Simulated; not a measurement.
Ni+, 27 electrons, occupied as [Ne] 3s2 3p5 3d9 4p1 (not the ground configuration).

Method: scalar-relativistic Kohn-Sham, Wu-Cohen GGA, spin-unpolarised, spherical densities, finite nucleus; Fermi nuclear charge, rms radius 3.7757 fm; computed with a radial shooting solver on a logarithmic mesh with Libxc functionals.

Energy parts (hartree):
total: -1517.23881
kinetic: 1538.28837
electron-nucleus: -3631.34060
Hartree: 638.17483
exchange-correlation: -62.36141

Orbitals (lengths in bohr, moments of r in powers of bohr; <r^-3> diverges for s and p1/2):
orbital  occ.  eigenvalue (hartree)     <r^2>  <r^-3>      <r>
1s          2             -302.3040  0.003937       -  0.05410
2s          2             -36.52192   0.07082       -   0.2450
2p          6             -31.51497   0.05683   625.6   0.2152
3s          2              -4.51044    0.6322       -   0.7398
3p          5              -3.05762    0.7128   79.82   0.7770
3d          9              -0.74967     1.238   7.199   0.9695
4p          1              -0.30875     11.66   4.114    3.172

The highest occupied level is 4p at -8.401 eV. The density falls to 0.001 e/bohr^3 at r = 4.06 bohr.

Timing: the run behind this needed 0.12 s on one thread (processor not recorded).
